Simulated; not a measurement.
Reaction (cleavage of the B–Sn bond): `O[BH][SnH2][F]` + `N#CO` → `N#COBO` + `[F][SnH3]`

Program: an electronic-structure code. Geometries: PBE0-D4/def2-TZVP. ΔE: electronic, gas phase. CCSD(T)/CBS is the MP2 limit (def2-TZVPP, def2-QZVPP) plus CCSD(T) − MP2 in def2-TZVPP, frozen cores. This one scheme is used for every species. def2 core potentials past Kr. For Sn outer-core shells are correlated without core-valence functions, which leaves a few kJ/mol of doubt a bond. One conformer a species, not always the lowest.

| species | MP2/def2-SVP energy (Eh) |
| --- | --- |
| `O[BH][SnH2][F]` | -415.11993 |
| `N#CO` | -168.05674 |
| `N#COBO` | -268.47453 |
| `[F][SnH3]` | -314.75296 |

(1) Work out ΔE.

Largest T1 diagnostic among the species: 0.015.

Results:

(1) ΔE = (-268.47453) + (-314.75296) − (-415.11993) − (-168.05674) = -0.05082 Eh = -1.38 eV. CCSD(T)/CBS gives -1.21 eV.

At CCSD(T), def2-SVP lies −0.12 eV from the extrapolated value and def2-TZVPP −0.05 eV. In def2-TZVPP, CCSD(T) changes the Hartree–Fock value by +0.36 eV (the triples alone add +0.05 eV) and MP2 changes it by +0.36 eV. From PBE to PBE0 (25 % exact exchange), in def2-TZVPP and without D4, ΔE moves by −0.10 eV.

Wall-clock times of runs on species here (4 to 8 atoms): CCSD(T)/def2-SVP single point (4 runs), 0.85 to 5.5 s each; PBE0-D4/def2-TZVP vibrational analysis (4 runs), 22 s to 1.9 min each. They ran on 2 threads of various AMD EPYC and Arm Neoverse processors (where recorded). Some hosts were shared, so the times are rough. The program was a development build.
